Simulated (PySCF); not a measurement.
**MP2, SCS-MP2 and SOS-MP2 from spin components**

System: tert-butyl chloride (C4H9Cl), singlet, at a GFN2-xTB geometry. Level: PySCF with MP2/cc-pVDZ. Sums are taken with unrounded values, so a last digit can differ.

PySCF was given this input:
```python
from pyscf import gto, scf, mp

mol = gto.Mole()
mol.atom = '''
    C    -0.36790244    1.46695451   -0.68433856
    C    -0.03401853    0.02110744   -0.34773461
    C     1.29307953   -0.40182429   -0.96026537
    C    -1.15961046   -0.91967164   -0.75175438
    Cl    0.14210822   -0.08817371    1.45261835
    H    -0.48214563    1.57440656   -1.76130522
    H    -1.29575694    1.76770098   -0.20375897
    H     0.42549780    2.13111715   -0.35008832
    H     2.09465859    0.25313630   -0.62737382
    H     1.53905181   -1.42175600   -0.67468506
    H     1.22787094   -0.34954132   -2.04537780
    H    -1.29722604   -0.88267629   -1.83071125
    H    -2.09136341   -0.63067715   -0.27150675
    H    -0.92571546   -1.94215328   -0.46514734
'''
mol.basis = 'cc-pvdz'
mol.verbose = 4
mol.build()

mf = scf.RHF(mol)
mf.kernel()

pt = mp.MP2(mf)
pt.kernel()
print('E(MP2) = %.10f' % pt.e_tot)
```

It gave an SCF energy of -616.238860 Eh, a same-spin correlation energy of -0.177132 Eh and an opposite-spin one of -0.560397 Eh.

### Question
Work out the MP2, SCS-MP2 (6/5 and 1/3) and SOS-MP2 (1.3 and 0) correlation and total energies.

### Answer
MP2: -0.560397 + (-0.177132) = -0.737529 Eh, total -616.976389 Eh, as the program printed. SCS-MP2: 1.2 × (-0.560397) + (-0.177132)/3 = -0.731520 Eh, total -616.970380 Eh. SOS-MP2: 1.3 × (-0.560397) = -0.728516 Eh, total -616.967376 Eh. Opposite spins carry 76 % of the MP2 correlation; same-spin pairs are already kept apart by exchange.
